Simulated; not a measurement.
The numbers below are computed, except where a source is named.
Ra1.5+, 86.5 electrons, occupied as [Kr] 4d10 4f14 5s(up 1, down 0.5) 5p6 5d10 6s2 6p6 7s1 (fractional occupations, a model configuration).

Code: a radial shooting solver on a logarithmic mesh with Libxc functionals. Model: scalar-relativistic Kohn-Sham, BLYP, spin-polarised, spherical densities, finite nucleus; open shells are filled with parallel spins first (spin-orbit coupling, left out, can overturn this in heavy ions); Fermi nuclear charge, rms radius 5.7211 fm.

Energy parts (hartree):
| part | energy |
|---|---|
| total | -24959.2979 |
| kinetic | 28823.9928 |
| electron-nucleus | -62695.4213 |
| Hartree | 9348.7266 |
| exchange-correlation | -436.5959 |

Orbitals (lengths in bohr, moments of r in powers of bohr; <r^-3> diverges for s and p1/2; r(max) is where P^2 peaks; r(90%) holds 90 % of the orbital's charge):
\begin{tabular}{lrrrrrr}
orbital & occ. & eigenvalue (hartree) & r(90%) & <r> & <r^-3> & r(max) \\ \hline
1s up & 1 & -3827.346 & 0.0269 & 0.01457 & - & 0.008785 \\
1s down & 1 & -3827.340 & 0.0269 & 0.01457 & - & 0.008785 \\
2s up & 1 & -704.0028 & 0.0954 & 0.06121 & - & 0.05166 \\
2s down & 1 & -703.9990 & 0.0954 & 0.06121 & - & 0.05166 \\
2p up & 3 & -593.6412 & 0.0922 & 0.05639 & 39420 & 0.04363 \\
2p down & 3 & -593.6376 & 0.0922 & 0.05639 & 39420 & 0.04363 \\
3s up & 1 & -175.1143 & 0.232 & 0.1579 & - & 0.1459 \\
3s down & 1 & -175.1105 & 0.232 & 0.1579 & - & 0.1459 \\
3p up & 3 & -144.0934 & 0.241 & 0.1611 & 9396 & 0.1476 \\
3p down & 3 & -144.0897 & 0.241 & 0.1611 & 9396 & 0.1476 \\
3d up & 5 & -115.2360 & 0.226 & 0.1463 & 1085 & 0.1204 \\
3d down & 5 & -115.2323 & 0.226 & 0.1463 & 1085 & 0.1204 \\
4s up & 1 & -43.42671 & 0.492 & 0.3439 & - & 0.3259 \\
4s down & 1 & -43.42062 & 0.492 & 0.3439 & - & 0.3259 \\
4p up & 3 & -33.27035 & 0.533 & 0.3687 & 2408 & 0.3463 \\
4p down & 3 & -33.26374 & 0.533 & 0.3686 & 2408 & 0.3463 \\
4d up & 5 & -22.39742 & 0.569 & 0.3842 & 250.7 & 0.3502 \\
4d down & 5 & -22.38963 & 0.569 & 0.3841 & 250.7 & 0.3502 \\
4f up & 7 & -10.64471 & 0.605 & 0.3874 & 54.39 & 0.3078 \\
4f down & 7 & -10.63591 & 0.604 & 0.3872 & 54.43 & 0.3078 \\
5s up & 1 & -9.48798 & 1.03 & 0.7294 & - & 0.6876 \\
5s down & 0.5 & -9.46367 & 1.03 & 0.7297 & - & 0.6876 \\
5p up & 3 & -6.43244 & 1.17 & 0.8213 & 534.5 & 0.7630 \\
5p down & 3 & -6.41096 & 1.17 & 0.8220 & 533.3 & 0.7633 \\
5d up & 5 & -3.07548 & 1.44 & 0.9845 & 43.57 & 0.8759 \\
5d down & 5 & -3.05959 & 1.44 & 0.9860 & 43.36 & 0.8767 \\
6s up & 1 & -1.71998 & 2.34 & 1.642 & - & 1.498 \\
6s down & 1 & -1.71536 & 2.34 & 1.642 & - & 1.499 \\
6p up & 3 & -1.01196 & 2.93 & 2.025 & 81.63 & 1.794 \\
6p down & 3 & -1.00617 & 2.91 & 2.019 & 82.18 & 1.794 \\
7s up & 1 & -0.41216 & 5.61 & 3.960 & - & 3.615 \\
7s down & 0 & -0.39447 & 5.64 & 3.967 & - & 3.605 \\
\end{tabular}

The highest occupied level is 7s up at -11.216 eV. The electron density at the nucleus is 4.848e+06 e/bohr^3 (large components only). Spin moment in Bohr magnetons: 1.5. Summed over all electrons, <r^2> = 73.41 bohr^2, which gives a Langevin (diamagnetic) susceptibility term of -58.1 x 10^-6 cm^3/mol. The spin density at the nucleus is 2393 e/bohr^3 (1s 7, 2s 2, 3s 1, 4s 0, 5s 2251, 6s 0, 7s 132).

Cost: the run behind this took 0.42 s of wall time on one thread (processor not recorded).
